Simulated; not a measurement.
Reactions of H2OSSi (`O[Si]S`).

Gas-phase electronic energies from the program, PBE0-D4/def2-TZVP geometries. CBS: MP2 limit from def2 TZ/QZ plus the TZ coupled-cluster correction, frozen cores. Small cases extrapolate CCSD(T) itself. For Ga outer-core shells are correlated without core-valence functions, which leaves a few kJ/mol of doubt a bond. Scalar relativity is left out up to krypton. One conformer a species, not always the lowest.

Question: Order these by ΔE at CCSD(T)/CBS, lowest first. (An estimate is asked.)
A. `O[Si]S` + H₂ → `O[SiH]` + H₂S
B. `O[Si]S` + H–F → `F[Si]S` + H₂O
C. `O[Si]S` + `C[SiH](N)[GaH2]` → `N[Si]S` + `C[SiH](O)[GaH2]`
D. `O[Si]S` + `CC(C)(C)[O][Ga]([F])[Cl]` → `CC(C)(C)O[Si]O` + `[F][Ga]([SH])[Cl]`
E. `O[Si]S` + CH₃SH → `CS[Si]O` + H₂S

Answer: D (-0.87 eV), B (-0.37 eV), C (-0.24 eV), E (-0.14 eV), A (+0.96 eV).

Largest T1 diagnostic: 0.016, for `O[SiH]`.

Extrapolated directly: `O[Si]S` + CH₃SH → `CS[Si]O` + H₂S; `O[Si]S` + H–F → `F[Si]S` + H₂O; `O[Si]S` + H₂ → `O[SiH]` + H₂S.

Wall-clock times of runs on species here: PBE0-D4/def2-TZVP vibrational analysis (12 runs), 0.15 s to 4.6 min each. They ran on 2 to 4 threads of various AMD EPYC, Arm Neoverse and Intel Xeon processors (where recorded). Some shared hosts; development build.
